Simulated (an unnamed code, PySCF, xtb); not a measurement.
Energy difference R1 → P1 + P2, each structure at its B3LYP-D3(BJ)/def2-TZVP stationary point, reached from a drawn start (curvature not checked).
R1, H7NO4Si (SMILES N[Si](O)(O)O.O) (charge 0, multiplicity 1):
```xyz
13

N      1.11780    -0.10032    -0.80555
Si    -0.54448     0.36270    -0.63498
O     -0.61542     1.52626     0.51525
O     -1.13014     0.96992    -2.03098
O     -1.39406    -0.98377    -0.25111
H      1.30818    -0.86439    -1.44059
H      1.77662     0.64785    -0.97744
H     -0.35111     1.22600     1.39363
H     -2.04774     1.25383    -2.04601
H     -1.15686    -1.36753     0.60209
O      0.64662    -0.79408     1.94924
H      1.23317    -1.17665     2.60800
H      1.15732    -0.69992     1.11856
```
P1, H4O4Si (SMILES O[Si](O)(O)O) (charge 0, multiplicity 1):
```xyz
9

O      0.7081     1.1987    -0.8582
Si     0.0000     0.0000     0.0000
O     -1.0415     0.7229     1.0331
O     -0.6737    -1.0153    -1.0910
O      1.0071    -0.9063     0.9160
H      0.9090     2.0138    -0.3917
H     -1.3354     0.2110     1.7908
H     -1.0702    -0.6211    -1.8719
H      1.4966    -1.6037     0.4727
```
P2: NH3 (SMILES N), charge 0, multiplicity 1.

| level | reaction energy (kcal/mol) | minus MP2/CBS(aug-cc-pV(T+d)Z, aug-cc-pV(Q+d)Z) + ΔCCSD(T)/aug-cc-pV(D+d)Z |
|---|---|---|
| GFN2-xTB | -9.13 | -6.86 |
| HF/aug-cc-pV(T+d)Z | -9.58 | -7.31 |
| HF/aug-cc-pV(Q+d)Z | -9.93 | -7.65 |
| BLYP-D4/def2-TZVPPD | -1.28 | 1.00 |
| revPBE-D4/def2-TZVPPD | -0.11 | 2.17 |
| r2SCAN/def2-TZVPPD | -2.17 | 0.11 |
| r2SCAN-D3(BJ)/def2-TZVPPD | -1.51 | 0.77 |
| B3LYP/def2-TZVPPD | -5.09 | -2.81 |
| PBE0-D4/def2-TZVPPD | -0.91 | 1.37 |
| BHLYP-D4/def2-TZVPPD | -2.69 | -0.42 |
| M06-2X/def2-TZVPPD | -1.38 | 0.89 |
| CAM-B3LYP/def2-TZVPPD | -3.60 | -1.33 |
| B2PLYP-D3(BJ)/def2-TZVPPD | -2.27 | 0.00 |
| B2PLYP-D4/def2-TZVPPD | -2.37 | -0.09 |
| MP2/aug-cc-pV(D+d)Z | 1.11 | 3.39 |
| MP2/aug-cc-pV(Q+d)Z | -1.97 | 0.30 |
| SCS-MP2/aug-cc-pV(T+d)Z | -3.27 | -1.00 |
| CCSD/aug-cc-pV(D+d)Z | -0.25 | 2.03 |
| CCSD(T)/aug-cc-pV(D+d)Z | 0.85 | 3.12 |
| MP2/CBS(aug-cc-pV(T+d)Z, aug-cc-pV(Q+d)Z) + ΔCCSD(T)/aug-cc-pV(D+d)Z | -2.28 | 0.00 |

 The comparison column counts from a level with limits of its own.

P less R. No zero-point or thermal terms. One arrangement of each flexible species, with no search for the lowest. No counterpoise correction.

Cores are frozen in the correlated methods. CBS(a, b) extrapolates the correlation energy as X⁻³ and adds the Hartree–Fock energy of set b.

Codes used: unnamed code (Gaussian orbitals); PySCF for M06-2X and the D3/D4 terms; xtb for the GFN methods. All values are computed, each at the level named.

The unnamed code is an electronic-structure program.
